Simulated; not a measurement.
Q: Lv, configuration [Rn] 5f14 6d10 7p6 (a chosen configuration; the ground configuration is not known). Calculated with a radial shooting solver on a logarithmic mesh with Libxc functionals: scalar-relativistic Kohn-Sham, PBE, spin-polarised, spherical densities, finite nucleus; Fermi nuclear charge, rms radius 6.12 fm (estimated from 0.836 A^(1/3) + 0.57 fm). Some entries of the table are withheld. Estimate them.

orbital,occ.,eigenvalue (hartree),<1/r> (bohr^-1),<r> (bohr)
1s,2,-7790.917,206.4,0.009133
2s,2,-1615.795,48.67,(1)
2p,6,(2),32.97,0.03966
3s,2,-437.2962,17.13,0.1009
3p,6,-321.7565,12.93,0.1118
3d,10,-256.8837,11.54,0.1037
4s,2,-127.6081,7.454,0.2150
4p,6,(3),5.903,0.2447
4d,10,-65.65702,5.256,0.2530
4f,14,-43.49151,4.881,(4)
5s,2,(5),3.544,0.4216
5p,6,-22.13196,2.844,0.4927
5d,10,-13.02754,2.435,0.5529
6s,2,-7.18134,1.650,0.8410
5f,14,-4.78965,2.020,(6)
6p,6,-3.62788,1.266,1.048
6d,10,-1.10922,0.9340,1.386
7p,6,-0.24471,0.4407,2.857

A: 
(1) 2s <r> (bohr): 0.03842
(2) 2p eigenvalue (hartree): -1180.394
(3) 4p eigenvalue (hartree): -90.29294
(4) 4f <r> (bohr): 0.2392
(5) 5s eigenvalue (hartree): -34.66622
(6) 5f <r> (bohr): 0.6398

Run time: the run behind this took 0.38 s (wall time) on one thread (processor not recorded).
